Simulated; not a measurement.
Results of a calculation; reference values are marked as such.
Species: Eu IV. Configuration: [Kr] 4d10 4f6 5p6 5f2 (not the ground configuration).

Level of theory: Dirac Kohn-Sham, LDA (Slater exchange, Perdew-Wang correlation), spin-unpolarised, spherical densities, finite nucleus; open shells fill j = l - 1/2 first; Fermi nuclear charge, rms radius 5.1115 fm (a radial shooting solver on a logarithmic mesh with Libxc functionals).

Energy parts (eV):
part                      energy
total                 -294902.72
kinetic                320526.93
electron-nucleus      -721043.58
Hartree                111977.51
exchange-correlation    -6363.58

Orbitals (lengths in bohr, moments of r in powers of bohr; r(90%) holds 90 % of the orbital's charge):
\begin{tabular}{lrrrrr}
orbital & occ. & eigenvalue (eV) & r(90%) & <1/r> & <r^4> \\ \hline
1s1/2 & 2 & -48316.93 & 0.0404 & 70.16 & 1.229e-06 \\
2s1/2 & 2 & -7972.963 & 0.147 & 16.71 & 0.0001959 \\
2p1/2 & 2 & -7570.274 & 0.130 & 16.70 & 0.0001214 \\
2p3/2 & 4 & -6923.009 & 0.139 & 14.82 & 0.0001579 \\
3s1/2 & 2 & -1792.266 & 0.367 & 6.079 & 0.007679 \\
3p1/2 & 2 & -1617.785 & 0.359 & 5.998 & 0.006997 \\
3p3/2 & 4 & -1485.902 & 0.377 & 5.523 & 0.008523 \\
3d3/2 & 4 & -1182.551 & 0.349 & 5.402 & 0.006214 \\
3d5/2 & 6 & -1153.822 & 0.355 & 5.284 & 0.006606 \\
4s1/2 & 2 & -394.4757 & 0.813 & 2.543 & 0.1903 \\
4p1/2 & 2 & -327.0218 & 0.842 & 2.438 & 0.2171 \\
4p3/2 & 4 & -297.6713 & 0.884 & 2.276 & 0.2641 \\
4d3/2 & 4 & -186.2386 & 0.970 & 2.060 & 0.3779 \\
4d5/2 & 6 & -180.9457 & 0.985 & 2.020 & 0.4021 \\
5s1/2 & 0 & -87.3416 & 1.87 & 1.021 & 5.339 \\
5p1/2 & 2 & -67.4931 & 2.07 & 0.9239 & 7.875 \\
5p3/2 & 4 & -62.6653 & 2.17 & 0.8715 & 9.554 \\
4f5/2 & 6 & -50.0005 & 1.39 & 1.533 & 1.716 \\
4f7/2 & 0 & -49.2884 & 1.40 & 1.518 & 1.786 \\
5d3/2 & 0 & -34.8850 & 2.84 & 0.6702 & 27.66 \\
5d5/2 & 0 & -34.2900 & 2.88 & 0.6597 & 29.24 \\
6p1/2 & 0 & -22.8913 & 4.61 & 0.3967 & 196.7 \\
6p3/2 & 0 & -21.8889 & 4.79 & 0.3801 & 228.6 \\
5f5/2 & 2 & -13.4978 & 5.46 & 0.3463 & 365.4 \\
5f7/2 & 0 & -13.4590 & 5.48 & 0.3453 & 370.4 \\
6f5/2 & 0 & -7.2994 & 10.1 & 0.2009 & 4446 \\
6f7/2 & 0 & -7.2804 & 10.1 & 0.2004 & 4492 \\
\end{tabular}

The highest occupied level is 5f5/2 at -13.498 eV. The configuration is held as typed, so some empty levels lie below it. The electron density at the nucleus is 5.763e+05 e/bohr^3. Summed over all electrons, <r^2> = 60.16 bohr^2, which gives a Langevin (diamagnetic) susceptibility term of -47.6 x 10^-6 cm^3/mol.

Timing: the run behind this needed 0.23 s (wall time) on one thread (processor not recorded).
